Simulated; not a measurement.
Species: the fermium ion Fm+. Configuration: [Rn] 5f11 7s1 7p1 (not the ground configuration). Method: Dirac Kohn-Sham, PBE, spin-unpolarised, spherical densities, point nucleus; open shells fill j = l - 1/2 first; computed with a radial shooting solver on a logarithmic mesh with Libxc functionals.

Spin-orbit splittings of the eigenvalues, e(l+1/2) - e(l-1/2), with zeta = 2 splitting/(2l+1) and mean radii in bohr:

| shell | occ. | splitting (eV) | zeta (eV) | <r> j=l-1/2 | <r> j=l+1/2 |
|---|---|---|---|---|---|
| 2p | 6 | 5856 | 3904 | 0.03949 | 0.05089 |
| 3p | 6 | 1379 | 919.3 | 0.1208 | 0.1412 |
| 3d | 10 | 264.4 | 105.7 | 0.1211 | 0.1270 |
| 4p | 6 | 374.4 | 249.6 | 0.2759 | 0.3148 |
| 4d | 10 | 66.31 | 26.52 | 0.3084 | 0.3195 |
| 4f | 14 | 18.42 | 5.262 | 0.3022 | 0.3075 |
| 5p | 6 | 96.95 | 64.64 | 0.5841 | 0.6655 |
| 5d | 10 | 14.33 | 5.733 | 0.7271 | 0.7548 |
| 5f | 11 | 2.065 | 0.5899 | 1.057 | 1.092 |
| 6p | 6 | 15.49 | 10.33 | 1.378 | 1.641 |
| 7p | 1 | 1.449 | 0.9662 | 4.007 | 4.665 |

Timing: the run behind this took 0.32 s of wall time on one thread (processor not recorded).
